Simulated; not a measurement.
The numbers below are computed, except where a source is named.
Orbital eigenvalues (eV) of the hassium ion Hs+, [Rn] 5f14 6d5 7s2, at several levels of relativity; Dirac values are averaged over j with weights 2j + 1. Spin-unpolarised spherical Kohn-Sham, PBE, point nucleus unless stated (finite: rms radius 5.9666 fm), a radial shooting solver on a logarithmic mesh with Libxc functionals. A level marked "c x" has the speed of light scaled by that factor and shares open shells by 2j + 1; other Dirac levels either fill j = l - 1/2 first or share by 2j + 1.

\begin{tabular}{lrrrrr}
shell & non-rel. & scalar-rel. & scalar-rel., finite nucleus & Dirac, c x 100 & change of magnitude, last against first (%) \\ \hline
4s & -1847.8 & -2600.3 & -2585.4 & -1847.8 & 0.00 \\
4p & -1678.0 & -1889.8 & -1890.4 & -1678.1 & 0.00 \\
4d & -1359.2 & -1354.1 & -1354.6 & -1359.2 & 0.00 \\
4f & -910.53 & -841.45 & -841.85 & -910.53 & 0.00 \\
5s & -439.56 & -652.23 & -647.92 & -439.57 & 0.00 \\
5p & -366.85 & -419.27 & -419.50 & -366.86 & 0.00 \\
5d & -235.52 & -228.13 & -228.30 & -235.52 & 0.00 \\
6s & -74.118 & -115.56 & -114.62 & -74.121 & 0.00 \\
5f & -70.983 & -52.869 & -52.984 & -70.981 & 0.00 \\
6p & -51.567 & -56.918 & -56.997 & -51.567 & 0.00 \\
6d & -17.659 & -14.088 & -14.133 & -17.658 & 0.00 \\
7s & -11.535 & -15.790 & -15.689 & -11.535 & 0.00 \\
\end{tabular}

Run times: 4 timed runs behind this needed 0.28 to 0.42 s of wall time each, on one thread (processor not recorded).
